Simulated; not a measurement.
Results of a calculation; reference values are marked as such.
Th2+, 88 electrons, occupied as [Rn] 5f1 6d1.

Level of theory: scalar-relativistic Kohn-Sham, PBE, spin-polarised, spherical densities, point nucleus; open shells are filled with parallel spins first (spin-orbit coupling, left out, can overturn this in heavy ions) (a radial shooting solver on a logarithmic mesh with Libxc functionals).

Energy parts (Ry):
| part | energy |
|---|---|
| total | -52893.9203 |
| kinetic | 61730.4032 |
| electron-nucleus | -133409.5812 |
| Hartree | 19691.9890 |
| exchange-correlation | -906.7313 |

Orbitals (lengths in bohr, moments of r in powers of bohr; <r^-3> diverges for s and p1/2):
1s down: occ. 1; eigenvalue (Ry) -8090.192; <r> 0.01408; <r^4> 2.192e-07; <1/r> 118.3
1s up: occ. 1; eigenvalue (Ry) -8090.192; <r> 0.01408; <r^4> 2.192e-07; <1/r> 118.3
2s up: occ. 1; eigenvalue (Ry) -1500.682; <r> 0.05918; <r^4> 0.00003037; <1/r> 27.85
2s down: occ. 1; eigenvalue (Ry) -1500.681; <r> 0.05918; <r^4> 0.00003037; <1/r> 27.85
2p up: occ. 3; eigenvalue (Ry) -1255.252; <r^-3> 43320; <r> 0.05487; <r^4> 0.00002715; <1/r> 23.49
2p down: occ. 3; eigenvalue (Ry) -1255.251; <r^-3> 43320; <r> 0.05487; <r^4> 0.00002714; <1/r> 23.49
3s up: occ. 1; eigenvalue (Ry) -376.5656; <r> 0.1527; <r^4> 0.001074; <1/r> 10.28
3s down: occ. 1; eigenvalue (Ry) -376.5604; <r> 0.1527; <r^4> 0.001074; <1/r> 10.28
3p up: occ. 3; eigenvalue (Ry) -308.0767; <r^-3> 10420; <r> 0.1565; <r^4> 0.001264; <1/r> 9.044
3p down: occ. 3; eigenvalue (Ry) -308.0713; <r^-3> 10420; <r> 0.1565; <r^4> 0.001264; <1/r> 9.044
3d up: occ. 5; eigenvalue (Ry) -246.8311; <r^-3> 1179; <r> 0.1422; <r^4> 0.0009742; <1/r> 8.413
3d down: occ. 5; eigenvalue (Ry) -246.8265; <r^-3> 1179; <r> 0.1422; <r^4> 0.0009742; <1/r> 8.413
4s up: occ. 1; eigenvalue (Ry) -95.13750; <r> 0.3316; <r^4> 0.02202; <1/r> 4.474
4s down: occ. 1; eigenvalue (Ry) -95.13337; <r> 0.3316; <r^4> 0.02202; <1/r> 4.474
4p up: occ. 3; eigenvalue (Ry) -72.75704; <r^-3> 2704; <r> 0.3565; <r^4> 0.03038; <1/r> 3.953
4p down: occ. 3; eigenvalue (Ry) -72.75357; <r^-3> 2704; <r> 0.3565; <r^4> 0.03038; <1/r> 3.953
4d up: occ. 5; eigenvalue (Ry) -49.60511; <r^-3> 277.5; <r> 0.3707; <r^4> 0.03861; <1/r> 3.570
4d down: occ. 5; eigenvalue (Ry) -49.60129; <r^-3> 277.5; <r> 0.3707; <r^4> 0.03861; <1/r> 3.570
4f up: occ. 7; eigenvalue (Ry) -24.81677; <r^-3> 61.14; <r> 0.3703; <r^4> 0.04689; <1/r> 3.220
4f down: occ. 7; eigenvalue (Ry) -24.81108; <r^-3> 61.14; <r> 0.3702; <r^4> 0.04686; <1/r> 3.221
5s up: occ. 1; eigenvalue (Ry) -21.43833; <r> 0.6976; <r^4> 0.4154; <1/r> 1.994
5s down: occ. 1; eigenvalue (Ry) -21.41830; <r> 0.6973; <r^4> 0.4146; <1/r> 1.995
5p up: occ. 3; eigenvalue (Ry) -14.63545; <r^-3> 616.5; <r> 0.7859; <r^4> 0.6882; <1/r> 1.722
5p down: occ. 3; eigenvalue (Ry) -14.60883; <r^-3> 617.6; <r> 0.7855; <r^4> 0.6864; <1/r> 1.723
5d up: occ. 5; eigenvalue (Ry) -7.33242; <r^-3> 50.48; <r> 0.9327; <r^4> 1.490; <1/r> 1.414
5d down: occ. 5; eigenvalue (Ry) -7.29735; <r^-3> 50.64; <r> 0.9316; <r^4> 1.481; <1/r> 1.416
6s up: occ. 1; eigenvalue (Ry) -4.13760; <r> 1.552; <r^4> 10.33; <1/r> 0.8453
6s down: occ. 1; eigenvalue (Ry) -4.07974; <r> 1.548; <r^4> 10.23; <1/r> 0.8476
6p up: occ. 3; eigenvalue (Ry) -2.52606; <r^-3> 98.28; <r> 1.899; <r^4> 24.10; <1/r> 0.6768
6p down: occ. 3; eigenvalue (Ry) -2.45873; <r^-3> 99.24; <r> 1.894; <r^4> 23.93; <1/r> 0.6792
6d up: occ. 1; eigenvalue (Ry) -1.03997; <r^-3> 4.540; <r> 2.851; <r^4> 136.8; <1/r> 0.4429
5f up: occ. 1; eigenvalue (Ry) -1.03201; <r^-3> 4.021; <r> 1.658; <r^4> 25.86; <1/r> 0.8113
5f down: occ. 0; eigenvalue (Ry) -0.97432; <r^-3> 4.101; <r> 1.643; <r^4> 24.96; <1/r> 0.8181
6d down: occ. 0; eigenvalue (Ry) -0.96849; <r^-3> 4.509; <r> 2.859; <r^4> 138.1; <1/r> 0.4415

The highest occupied level is 5f up at -14.041 eV. Summed over all electrons, <r^2> = 62.81 bohr^2, which gives a Langevin (diamagnetic) susceptibility term of -49.7 x 10^-6 cm^3/mol. Spin moment in Bohr magnetons: 2. The density falls to 0.001 e/bohr^3 at r = 4.13 bohr. For comparison, the ionisation energy in NIST's Atomic Spectra Database is 18.32 eV (semi-empirical). In exact Kohn-Sham theory the highest level is minus the ionisation energy, but local and semilocal functionals leave it too shallow, through self-interaction and a potential that decays too fast; potentials with the right tail come closer.

The calculation behind this took 0.36 s (wall time) on one thread (processor not recorded).
